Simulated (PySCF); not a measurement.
Gas-phase reaction: C₂F₅ + C₂HF₃ + 3 H ⇌ 2 CH₂FCF₃

Method: PySCF energies plus ideal-gas RRHO corrections (1 bar). † marks an energy on the PBE0/def2-TZVP geometry and frequencies; other levels use their own. CCSD(T) freezes the core. 6-31G* has spherical d functions here. Open shells (unrestricted): C₂F₅ (multiplicity 2), H (multiplicity 2); the rest are closed-shell singlets. B3LYP is the form with VWN-RPA correlation. C₂F₅: computed as isolated molecules; such fragments, hydroxides, amides, oligomers or adducts are transient or little studied in the gas. CCSD(T) isn't extrapolated to the basis-set limit. The harmonic model lacks anharmonicity and excited electronic states, which grow with temperature; levels with a mode under 35 cm⁻¹ are left out. Internal rotation in C₂F₅, CH₂FCF₃ is treated as a harmonic vibration of one conformer, which makes the entropy rough.

| level | ΔE electronic, kJ | ΔH°(298 K), kJ | ΔS°(298 K), J/K | ΔG°(1600 K), kJ |
|---|---|---|---|---|
| B3LYP/6-31G* | -1128 | -1047 | -346 | -441 |
| CCSD(T)/def2-SVP† | -1119 | -1041 | -344 | -439 |
| HF/6-31G* | -971 | -884 | -345 | -277 |
| HF/def2-TZVP† | -957 | -878 | -344 | -277 |
| M06-2X/def2-TZVP† | -1139 | -1060 | -344 | -458 |
| PBE/def2-SVP | -1075 | -999 | -345 | -396 |
| PBE/def2-TZVP† | -1080 | -1001 | -344 | -400 |
| PBE0/def2-QZVP† | -1109 | -1030 | -344 | -429 |
| LDA/def2-TZVP† | -1190 | -1112 | -344 | -510 |
| ωB97X-V/def2-TZVP† | -1144 | -1065 | -344 | -463 |
ΔH° is lowest at LDA/def2-TZVP† and highest at HF/def2-TZVP†. No reference value is set beside these.
